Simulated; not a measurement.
`C[O][Hf]([Cl])([N](C)C)[N](C)C` + `C[O][GeH]([OH])[OH]` → `C[O][GeH]([OH])[O]C` + `C[N](C)[Hf]([OH])([Cl])[N](C)C`  (substitution at a C–O bond)

Calculated with an electronic-structure code (gas phase, PBE0-D4/def2-TZVP geometries, no zero-point term in ΔE). CCSD(T)/CBS is the MP2 limit (def2-TZVPP, def2-QZVPP) plus CCSD(T) − MP2 in def2-TZVPP, frozen cores. Elements past krypton have def2 core potentials. For Ge, Hf outer-core shells are correlated without core-valence functions, which leaves a few kJ/mol of doubt a bond. Scalar relativity is left out up to krypton. One conformer a species, not always the lowest.

```
         level  ΔE (eV)
MP2/def2-QZVPP     0.10
  HF/CBS(def2)     0.12
```

(1) What does CCSD(T)/CBS give? (Estimate.)

Largest T1 diagnostic among the species: 0.014.

Results:

(1) Computed: +0.08 eV. The listed levels differ from it by 0.02, 0.04 eV.

CCSD(T)/CBS has its own doubt, a few kJ/mol and more with outer-core shells, so smaller differences from it don't rank the levels.

Wall-clock time of a run on species here: PBE0-D4/def2-TZVP vibrational analysis, 3.4 min. It ran on 4 threads of Arm Neoverse V1. Shared host; development build.
